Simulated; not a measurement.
Reactions of BH5OSSi (`BO[SiH2]S`).

Calculated with an electronic-structure code (gas phase, PBE0-D4/def2-TZVP geometries, no zero-point term in ΔE). CCSD(T)/CBS is the MP2 limit (def2-TZVPP, def2-QZVPP) plus CCSD(T) − MP2 in def2-TZVPP, frozen cores. This one scheme is used for every species, atoms too. DFT in def2-TZVPP. Open shells (•) are unrestricted, without spin–orbit coupling. Spin–orbit coupling would lower the free atoms: a little for B, O, S, Si. For Ge outer-core shells are correlated without core-valence functions, so the limit isn't a true one: a few kJ/mol of doubt a bond, and 10 to 20 or more in all where bonds break to atoms. Scalar relativity is left out up to krypton. Each species was taken in one conformer, which may not be the lowest. Close contacts that the SMILES don't draw, and that count in the energies: Cl···B 2.14 Å in `S[SiH2]BCCl`.

```
                                                               reaction  CCSD(T)/CBS(def2) (kJ/mol)
`BO[SiH2]S` + `[GeH3][C]1=N[SiH2]1` → `BO[SiH2][GeH3]` + `SC1=N[SiH2]1`                           ?
                               `BO[SiH2]S` + CH₃SH → `BO[SiH2]SC` + H₂S                           ?
                                  `BO[SiH2]S` + H–F → `BO[SiH2]F` + H₂S                         -83
                      `BO[SiH2]S` + `[SiH3]S` → `[SiH3]S[SiH2]S` + `BO`                          22
                            `BO[SiH2]S` + `BCCl` → `S[SiH2]BCCl` + `BO`                           ?
                                          `BO[SiH2]S` → `BO` + `[SiH]S`                         253
                                     `BO[SiH2]S` → `B[O]`• + `[SiH2]S`•                         477
                                `BO[SiH2]S` → B• + 5 H• + O• + S• + Si•                        3139
            `BO[SiH2]S` + `C[Si](O)(O)O` → `BO[Si](C)(O)O` + `O[SiH2]S`                          -2
                                              `BO[SiH2]S` → `OBS[SiH3]`                          22
```

(1) Fill in the missing values. (An estimate is asked.)

Largest T1 diagnostic: 0.040, for `B[O]`•, so its coupled-cluster energy is less sure.

Results:

(1) The calculation gave: `BO[SiH2]S` + `[GeH3][C]1=N[SiH2]1` → `BO[SiH2][GeH3]` + `SC1=N[SiH2]1`: +62.6 kJ/mol; `BO[SiH2]S` + CH₃SH → `BO[SiH2]SC` + H₂S: -1.8 kJ/mol; `BO[SiH2]S` + `BCCl` → `S[SiH2]BCCl` + `BO`: +87.1 kJ/mol.

Wall-clock times of runs on species here (2 to 13 atoms): PBE0-D4/def2-TZVPP single point (21 runs), 0.15 to 6 s each on 2 to 4 threads, plus one NVIDIA H100 GPU for one of the runs; CCSD(T)/def2-QZVPP single point (6 runs), 0.75 to 37 s each on 2 to 4 threads; PBE0-D4/def2-TZVP relaxation (21 runs), 0.6 to 66 s each on 2 to 4 threads, plus one NVIDIA H100 GPU for one of the runs; PBE0-D4/def2-TZVP vibrational analysis (16 runs), 1.2 s to 2.6 min each on 2 to 4 threads. They ran on various AMD EPYC, Arm Neoverse and Intel Xeon processors (where recorded). Some hosts and some GPUs were shared with other jobs. The program was a development build.
